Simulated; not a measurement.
Born–Oppenheimer molecular dynamics of CH5BClFOSi (11 atoms, charge 0, multiplicity 1). It starts from a relaxed structure.

Method: RKS B3LYP-D4/STO-3G.

* ensemble: NVT, Langevin thermostat
* time step: 0.5 fs
* steps asked: 153
* set temperature: 700 K
* friction: 0.05 /fs
* seed: 807931

First frame:

```xyz
11
Properties=species:S:1:pos:R:3
F -2.397 -0.939 1.663
C -1.535 -0.207 0.835
O -0.744 -1.188 0.093
Si 0.386 -0.406 -0.953
B 1.780 0.605 0.021
Cl 3.097 1.420 -0.860
H -2.142 0.454 0.143
H -0.887 0.473 1.468
H -0.304 0.494 -1.863
H 0.984 -1.479 -1.717
H 1.827 0.715 1.191
```

Task: What does the run give?

Result: The run went to its last step.

```yaml
steps_done: 153
time_covered: 76.5 fs
mean_temperature_over_the_second_half: 525 K
spread_of_the_potential_energy_over_the_second_half: 8.6 meV per atom
mean_potential_energy_of_the_second_half_above_the_start: 44.6 meV per atom
```

The mean temperature of the second half is 25 % below the set value. A run of 0.076 ps of so small a system gives no equilibrium averages. Limits of this set-up: minimal basis.

Task: What happens to the structure?

Result: The same pairs are bonded in the first frame and the last. Pairs count as bonded within 1.25 times the sum of covalent radii (0.12 Å more for H–H). The details hang on the random start.

Task: How do temperature and energy run in time?

Result: 
| time (fs) | T (K) | potential energy less start (eV) |
| --- | --- | --- |
| 0 | 636 | 0.000 |
| 2.5 | 440 | 0.179 |
| 5 | 360 | 0.266 |
| 7.5 | 480 | 0.379 |
| 10 | 419 | 0.347 |
| 12.5 | 469 | 0.354 |
| 15 | 428 | 0.331 |
| 17.5 | 466 | 0.286 |
| 20 | 476 | 0.431 |
| 22.5 | 417 | 0.532 |
| 25 | 551 | 0.452 |
| 27.5 | 448 | 0.598 |
| 30 | 484 | 0.604 |
| 32.5 | 424 | 0.606 |
| 35 | 517 | 0.475 |
| 37.5 | 473 | 0.474 |
| 40 | 547 | 0.421 |
| 42.5 | 370 | 0.528 |
| 45 | 411 | 0.573 |
| 47.5 | 485 | 0.465 |
| 50 | 404 | 0.473 |
| 52.5 | 563 | 0.421 |
| 55 | 406 | 0.594 |
| 57.5 | 474 | 0.467 |
| 60 | 498 | 0.371 |
| 62.5 | 596 | 0.380 |
| 65 | 668 | 0.402 |
| 67.5 | 600 | 0.391 |
| 70 | 446 | 0.584 |
| 72.5 | 670 | 0.595 |
| 75 | 712 | 0.653 |

Run time: 5.5 min on 1 thread of Arm Neoverse V1 (shared host), peak memory 0.098 GiB.
